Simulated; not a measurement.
The numbers below are computed, except where a source is named.
Ionisation ladder of actinium, from Ac XXXI to Ac XLII. Each ion is in the ground configuration listed by NIST, and IE = E(next ion) - E(this ion). Code: a radial shooting solver on a logarithmic mesh with Libxc functionals. Model: scalar-relativistic Kohn-Sham, r2SCAN, spin-polarised, spherical densities, finite nucleus; open shells are filled with parallel spins first (spin-orbit coupling, left out, can overturn this in heavy ions); meta-GGA in the generalised Kohn-Sham scheme; Fermi nuclear charge, rms radius 5.6697 fm.

species      configuration  E (hartree)  IE, Delta-SCF (eV)  -e(HOMO) (eV)     HOMO  <r> HOMO (bohr)  IE, NIST (eV)    kind  error (eV)
Ac XXXI     [Kr] 4d10 4f13  -25278.2381              1150.7         1121.9  4f down            0.356           1100  theory       +50.7
Ac XXXII    [Kr] 4d10 4f12  -25235.9505              1209.7         1180.4  4f down            0.352           1170  theory       +39.7
Ac XXXIII   [Kr] 4d10 4f11  -25191.4942              1269.7         1239.9  4f down            0.349           1240  theory       +29.7
Ac XXXIV    [Kr] 4d10 4f10  -25144.8340              1330.6         1300.4  4f down            0.345           1310  theory       +20.6
Ac XXXV      [Kr] 4d10 4f9  -25095.9363              1392.3         1361.8  4f down            0.341           1380  theory       +12.3
Ac XXXVI     [Kr] 4d10 4f8  -25044.7685              1455.0         1424.0  4f down            0.338           1460  theory        -5.0
Ac XXXVII    [Kr] 4d10 4f7  -24991.2998              1539.9         1507.8    4f up            0.332           1530  theory        +9.9
Ac XXXVIII   [Kr] 4d10 4f6  -24934.7085              1605.7         1573.2    4f up            0.329           1610  theory        -4.3
Ac XXXIX     [Kr] 4d10 4f5  -24875.6986              1672.5         1639.5    4f up            0.326           1680  theory        -7.5
Ac XL        [Kr] 4d10 4f4  -24814.2364              1740.1         1706.7    4f up            0.323           1750  theory        -9.9
Ac XLI       [Kr] 4d10 4f3  -24750.2893              1808.6         1774.8    4f up            0.320           1820  theory       -11.4
Ac XLII      [Kr] 4d10 4f2  -24683.8258              1877.9         1843.7    4f up            0.317           1900  theory       -22.1

Reference values: NIST Atomic Spectra Database (exp. = measured, semi-emp. = semi-empirical, theory = theoretical value adopted there). The ionisation energy per charge of the ion left behind rises most, in proportion, at Ac XXXVII ([Kr] 4d10 4f7), from 40.415 to 41.620 eV. Open shells are spherical and high-spin; term and fine-structure splittings are not resolved. Spin-orbit splitting is averaged out at the scalar-relativistic level.

Time and hardware: 13 timed runs behind this needed 0.18 to 4.5 s of wall time each (median 0.19 s), on one thread (processor not recorded).
